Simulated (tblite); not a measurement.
Compound: C4H9ClO3Si.
Structure used (GFN2-xTB), in Å, numbered top down from 1:
```
atom  x, y, z in Å
C1     2.646    0.497   -1.241
O2     1.546    0.748   -0.399
Si3    0.590   -0.243    0.439
Cl4    1.683   -1.482    1.621
C5    -0.581    0.904    1.408
O6    -1.678    1.274    0.580
C7    -2.368    0.201    0.028
O8    -1.713   -0.450   -1.012
C9    -0.644   -1.293   -0.586
H10    3.196    1.432   -1.345
H11    2.303    0.164   -2.221
H12    3.296   -0.265   -0.808
H13   -0.122    1.846    1.708
H14   -0.967    0.411    2.313
H15   -3.275    0.625   -0.411
H16   -2.635   -0.528    0.821
H17   -0.225   -1.705   -1.506
H18   -1.061   -2.131   -0.008
```

All values are computed: GFN2-xTB (tblite) harmonic vibrations without scaling, gas phase. The method is semi-empirical: single wavenumbers can be off by several per cent or more. One conformer, not necessarily the lowest.

Harmonic wavenumbers (cm⁻¹): 41.0, 67.6, 93.0, 101.7, 122.2, 185.3, 191.7, 212.4, 271.2, 333.2, 387.0, 399.1, 490.4, 605.3, 675.9, 724.1, 764.8, 781.5, 842.7, 918.9, 967.8, 1058.3, 1062.3, 1112.4, 1119.5, 1124.1, 1153.5, 1179.7, 1231.5, 1279.3, 1288.1, 1297.2, 1356.4, 1404.4, 1437.9, 1443.3, 1448.8, 1468.3, 1470.5, 2764.6, 2853.9, 2859.4, 2964.9, 2974.2, 2980.5, 2983.5, 2987.9, 3007.2.

A = 1639, B = 871.7, C = 776.3 MHz; mass 168.001 u (most abundant isotopes); point group C1, symmetry number 1.

**Question.** What is the zero-point energy?

**Answer.** Half the sum of the wavenumbers: 29244 cm⁻¹ = 349.84 kJ/mol.

**Question.** Entropy at 298.15 K, 1 bar (ideal gas, RRHO, classical rotation)?

**Answer.** Translation 172.76, rotation 125.73, vibration 142.64: S = 441.1 J/(mol K).

**Question.** And Cp and H(298.15 K) − H(0)?

**Answer.** Cp = 165.62 J/(mol K), of which vibrations give 132.36 (their classical limit is 48 R = 399.1); H(298.15 K) − H(0) = 31.45 kJ/mol without the zero-point energy, 21.54 from vibrations.

**Question.** Blend soft modes into free rotors: weight 1/[1 + (100 cm⁻¹/ν̃)⁴] for the oscillator and the rest for a rotor with moment μB/(μ + B), μ = h/(8π²ν), B = 10⁻⁴⁴ kg m². What vibrational entropy results?

**Answer.** 130.03 J/(mol K) in place of 142.64, which changes −T·S at 298.15 K by +3.76 kJ/mol.

**Question.** What must be added to the electronic energy to get the Gibbs energy at 298.15 K and 1 bar?

**Answer.** ZPE + [H(298.15 K) − H(0)] − T·S = 349.84 + 31.45 − 131.52 = 249.77 kJ/mol.

**Question.** Which modes carry the vibrational entropy at 298.15 K?

**Answer.** 41.0 cm⁻¹: 21.80; 67.6 cm⁻¹: 17.67; 93.0 cm⁻¹: 15.05; 101.7 cm⁻¹: 14.32; 122.2 cm⁻¹: 12.83; 185.3 cm⁻¹: 9.52 J/(mol K); the other 42 give 51.48 together.

Hindered rotation and anharmonicity are outside this model. Other conformers, if any are populated, would add a mixing term that is left out. The structure is chiral; the term R ln 2 for an equal mix with its mirror image is left out.

Time: 0.74 s. Hardware: Intel Xeon 6975P-C, one thread (shared host). This covers the Hessian and the dipole derivatives.
